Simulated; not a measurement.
Reactions of CH6BNSi, SMILES `B[SiH2]N=C`.

Computed with an electronic-structure code on PBE0-D4/def2-TZVP structures; ΔE is electronic, products minus reactants. CCSD(T)/CBS adds triple-zeta CCSD(T) − MP2 to the extrapolated MP2 energy (def2 sets, frozen cores). This one scheme is used for every species, atoms too. Double bonds are as drawn, so ΔE can hold a change between cis and trans. No spin–orbit coupling; open shells (•) take unrestricted orbitals. Spin–orbit coupling would lower the free atoms: a little for B, C, Si. Bonds to Br are less sure, by a few kJ/mol each and by 10 to 20 or more in all where they break to atoms, as the def2 sets lack core-valence functions. Scalar relativity is left out up to krypton. One conformer a species, not always the lowest. Close contacts that the SMILES don't draw, and that count in the energies: S···B 2.08 Å in `B[SiH2]SC#N`; Cl···B 2.33 Å in `B[Si](O)([SiH3])Cl`.

| reaction | CCSD/CBS(def2) (eV) | CCSD(T)/CBS(def2) (eV) |
| --- | --- | --- |
| `B[SiH2]N=C` + `O/C=C/[SiH2]Cl` → `C=N[SiH2]Cl` + `B[SiH2]/C=C/O` | 0.09 | -0.04 |
| `B[SiH2]N=C` → `CB1N[SiH2]1` | -1.96 | -2.00 |
| `B[SiH2]N=C` + `C[SiH2]SC#N` → `B[SiH2]SC#N` + `C=N[SiH2]C` | 0.05 | -0.05 |
| `B[SiH2]N=C` + `N[SiH3]` → `C=N[SiH2]N[SiH3]` + BH₃ | -0.94 | -0.93 |
| `B[SiH2]N=C` + `C#COC(C)F` → `BC(F)OC#C` + `C=N[SiH2]C` | -0.29 | -0.29 |
| `B[SiH2]N=C` → B• + C• + 6 H• + N• + Si• | 35.05 | 35.53 |
| `B[SiH2]N=C` → `BN1C[SiH2]1` | -1.17 | -1.19 |
| `B[SiH2]N=C` + `OBF` → `B[SiH2]OBF` + `C=N` | -0.55 | -0.53 |
| `B[SiH2]N=C` + `O[Si]([SiH3])(Cl)Br` → `C=N[SiH2]Br` + `B[Si](O)([SiH3])Cl` | 0.23 | 0.18 |
| `B[SiH2]N=C` + `CCO` → `B[SiH2]OCC` + `C=N` | -0.56 | -0.55 |

Largest T1 diagnostic: 0.015, for `B[SiH2]SC#N`.

Wall-clock times of runs on species here (4 to 14 atoms): PBE0-D4/def2-TZVP relaxation (22 runs), 2 s to 1.7 min each; PBE0-D4/def2-TZVP vibrational analysis (16 runs), 3.5 s to 4.7 min each. They ran on 2 to 4 threads of various AMD EPYC, Arm Neoverse and Intel Xeon processors (where recorded). Some hosts were shared with other jobs. The program was a development build.
